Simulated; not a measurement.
Series: H-ended zinc-blende III-V and SiC nanodots of 14 non-hydrogen atoms. Gas-phase values, no solvent. Each species was relaxed from one start; no search for lower structures was made at this level. All atoms are treated all-electron.

Method: PBE0-D3(BJ)/def2-SVP // PBE-D3(BJ)/def2-SVP.

A: GaAs
B: AlAs (Al7As7H20 nanodot)
C: GaP (Ga7P7H20 nanodot)
D: GaN

Question: A design calls for the lowest HOMO in this set. Which member fits?

Answer: B (-6.99 eV); next is C (-6.83 eV). On relaxation the AlAs dot twisted away from the zinc-blende shape and formed two Al–H–Al bridges, while the three Ga dots kept near-threefold symmetry, so B's value is that of the distorted structure and the difference is not one of composition alone.
